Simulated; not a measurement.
The numbers below are computed, except where a source is named.
The promethium ion Pm+, configuration [Kr] 4d10 4f5 5s1.5 5p6 6s1 5d0.5 (fractional occupations, a model configuration).

Code: a radial shooting solver on a logarithmic mesh with Libxc functionals. Model: scalar-relativistic Kohn-Sham, PBE, spin-polarised, spherical densities, finite nucleus; open shells are filled with parallel spins first (spin-orbit coupling, left out, can overturn this in heavy ions); Fermi nuclear charge, rms radius 4.962 fm.

Energy parts (Ry):
total: -20038.4176
kinetic: 21370.4253
electron-nucleus: -48690.4094
Hartree: 7738.8230
exchange-correlation: -457.2565

Orbitals (lengths in bohr, moments of r in powers of bohr; r(max) is where P^2 peaks):
orbital  occ.  eigenvalue (Ry)   r(max)
1s up       1        -3309.296  0.01479
1s down     1        -3309.292  0.01479
2s up       1        -538.5048  0.08380
2s down     1        -538.5000  0.08380
2p up       3        -480.9891  0.06761
2p down     3        -480.9849  0.06761
3s up       1        -117.8805   0.2386
3s down     1        -117.7701   0.2386
3p up       3        -99.81646   0.2338
3p down     3        -99.70642   0.2337
3d up       5        -75.03991   0.1918
3d down     5        -74.95411   0.1917
4s up       1        -23.98411   0.5521
4s down     1        -23.69663   0.5520
4p up       3        -18.05922   0.5763
4p down     3        -17.76993   0.5760
4d up       5         -9.68925   0.6030
4d down     5         -9.39572   0.6024
5s up       1         -3.70710    1.284
5s down   0.5         -3.48240    1.294
5p up       3         -2.26730    1.452
5p down     3         -2.08074    1.471
4f up       5         -0.81154   0.6369
6s up       1         -0.66699    3.386
5d up     0.5         -0.62518    2.058
4f down     0         -0.53820   0.6376
5d down     0         -0.50250    2.111

The highest occupied level is 5d up at -8.506 eV. The spin density at the nucleus is 138.0 e/bohr^3 (1s 0.5, 2s -0.3, 3s -8.2, 4s -0.1, 5s 118.3, 6s 27.7). Summed over all electrons, <r^2> = 60.53 bohr^2, which gives a Langevin (diamagnetic) susceptibility term of -47.9 x 10^-6 cm^3/mol. The density falls to 0.001 e/bohr^3 at r = 4.61 bohr.

Timing: the run behind this took 0.29 s (wall time) on one thread (processor not recorded).
